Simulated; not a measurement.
Reactions of C₂H₇BBrNO, SMILES `CN(C)B(O)Br`.

Calculated with an electronic-structure code (gas phase, PBE0-D4/def2-TZVP geometries, no zero-point term in ΔE). CCSD(T)/CBS adds triple-zeta CCSD(T) − MP2 to the extrapolated MP2 energy (def2 sets, frozen cores). This one scheme is used for every species. Elements past krypton have def2 core potentials. For Br, Ge, Mg, Sn outer-core shells are correlated without core-valence functions, which leaves a few kJ/mol of doubt a bond. Scalar relativity is left out up to krypton. Each species was taken in one conformer, which may not be the lowest.

Task: Order these by ΔE at CCSD(T)/CBS, lowest first. (Best estimate.)
A. `CN(C)B(O)Br` + `C[O][Sn][OH]` → `COB(O)Br` + `C[N](C)[Sn][OH]`
B. `CN(C)B(O)Br` + `[SiH3][O][GeH]` → `OB(Br)O[SiH3]` + `C[N](C)[GeH]`
C. `CN(C)B(O)Br` + CH₄ → `CB(O)Br` + dimethylamine
D. `CN(C)B(O)Br` + `C[CH2][Mg][NH2]` → `CCB(O)Br` + `C[N](C)[Mg][NH2]`
E. `CN(C)B(O)Br` + `OB[SiH3]` → `OB(O)Br` + `CN(C)B[SiH3]`

Result: E (-27.9 kJ/mol), B (-13.9 kJ/mol), A (+20.0 kJ/mol), D (+45.9 kJ/mol), C (+114.6 kJ/mol).

Largest T1 diagnostic: 0.017, for `C[O][Sn][OH]`.

Wall times of runs on species here: PBE0-D4/def2-TZVP vibrational analysis (14 runs), 1.7 s to 4.2 min each. They ran on 2 to 4 threads of various AMD EPYC, Arm Neoverse and Intel Xeon processors (where recorded), plus one NVIDIA H100 GPU for one of the runs. Some shared hosts and GPUs; development build.
